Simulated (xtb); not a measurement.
xtb input (GFN1-xTB):

```bash
xtb mol.xyz --gfn 1 --sp --chrg -1 --uhf 0
```
mol.xyz:
```
9

C     -1.57134258    -0.10320247     0.09732003
C     -0.29556389    -0.64765176    -0.47487173
C      0.93663436    -0.10155905    -0.18602622
O      1.23429987     0.88461565     0.55435240
H     -2.12889433    -0.82710984     0.71594699
H     -1.32489634     0.74824106     0.73774572
H     -2.28544814     0.25575555    -0.66347399
H     -0.33558096    -1.50429711    -1.14280908
H      1.78205344    -0.63503520    -0.70076135
```

End of the output:

```
         :::::::::::::::::::::::::::::::::::::::::::::::::::::
         ::                     SUMMARY                     ::
         :::::::::::::::::::::::::::::::::::::::::::::::::::::
         :: total energy             -13.926060256544 Eh    ::
         :: gradient norm              0.018490681302 Eh/a0 ::
         :: HOMO-LUMO gap              4.808453987781 eV    ::
         ::.................................................::
         :: SCC energy               -14.073954894834 Eh    ::
         :: -> electrostatic           0.191902989460 Eh    ::
         :: repulsion energy           0.150096318790 Eh    ::
         :: dispersion energy         -0.002201680500 Eh    ::
         :: halogen bond corr.         0.000000000000 Eh    ::
         :: add. restraining           0.000000000000 Eh    ::
         :: total charge              -1.000000000000 e     ::
         :::::::::::::::::::::::::::::::::::::::::::::::::::::

           -------------------------------------------------
          |                Property Printout                |
           -------------------------------------------------

    * Orbital Energies and Occupations

         #    Occupation            Energy/Eh            Energy/eV
      -------------------------------------------------------------
         1        2.0000           -0.4838695             -13.1668
         2        2.0000           -0.4340122             -11.8101
         3        2.0000           -0.3981017             -10.8329
         4        2.0000           -0.3518861              -9.5753
         5        2.0000           -0.3421642              -9.3108
         6        2.0000           -0.3273857              -8.9086
         7        2.0000           -0.2951860              -8.0324
         8        2.0000           -0.2850608              -7.7569
         9        2.0000           -0.2727085              -7.4208
        10        2.0000           -0.2557793              -6.9601
        11        2.0000           -0.1674924              -4.5577
        12        2.0000           -0.1375749              -3.7436 (HOMO)
        13                          0.0391325               1.0649 (LUMO)
        14                          0.0591286               1.6090
        15                          0.1124231               3.0592
        16                          0.1197328               3.2581
        17                          0.1346769               3.6647
Note: The following floating-point exceptions are signalling: IEEE_DENORMAL
normal termination of xtb
        18                          0.1479714               4.0265
        19                          0.3494607               9.5093
        20                          0.4262978              11.6002
        21                          0.4369680              11.8905
        22                          0.4869287              13.2500
        23                          0.5162959              14.0491
       ...                                ...                  ...
        26                          0.8490128              23.1028
      -------------------------------------------------------------
                  HL-Gap            0.1767074 Eh            4.8085 eV
             Fermi-level           -0.0492212 Eh           -1.3394 eV

  Mulliken/CM5 charges         n(s)   n(p)   n(d)
     1C    -0.03936 -0.18161   0.987  3.053  0.000
     2C    -0.31125 -0.37147   1.022  3.289  0.000
     3C     0.28639  0.26879   0.990  2.724  0.000
     4O    -0.72738 -0.77664   1.753  4.974  0.000
     5H    -0.04083  0.00887   1.041  0.000  0.000
     6H     0.01065  0.06608   0.989  0.000  0.000
     7H    -0.04083  0.00887   1.041  0.000  0.000
     8H    -0.04162  0.01348   1.042  0.000  0.000
     9H    -0.09579 -0.03637   1.096  0.000  0.000

Wiberg/Mayer (AO) data.
largest (>0.10) Wiberg bond orders for each atom

 ---------------------------------------------------------------------------
     #   Z sym  total        # sym  WBO       # sym  WBO       # sym  WBO
 ---------------------------------------------------------------------------
     1   6 C    3.988 --     2 C    1.020     6 H    0.984     7 H    0.982
                             5 H    0.982
     2   6 C    3.814 --     3 C    1.576     1 C    1.020     8 H    0.978
                             4 O    0.215
     3   6 C    3.960 --     2 C    1.576     4 O    1.412     9 H    0.939
     4   8 O    1.719 --     3 C    1.412     2 C    0.215
     5   1 H    1.020 --     1 C    0.982
     6   1 H    1.023 --     1 C    0.984
     7   1 H    1.020 --     1 C    0.982
     8   1 H    1.007 --     2 C    0.978
     9   1 H    1.014 --     3 C    0.939
 ---------------------------------------------------------------------------

Topologies differ in total number of bonds
Writing topology from bond orders to xtbtopo.mol

 dipole moment from electron density (au)
     X       Y       Z
  -1.0895  -0.8522  -0.5453  total (Debye):    3.779

           -------------------------------------------------
          | TOTAL ENERGY              -13.926060256544 Eh   |
          | GRADIENT NORM               0.018490681302 Eh/α |
          | HOMO-LUMO GAP               4.808453987781 eV   |
           -------------------------------------------------

------------------------------------------------------------------------
------------------------------------------------------------------------
 total:
 SCF:
```
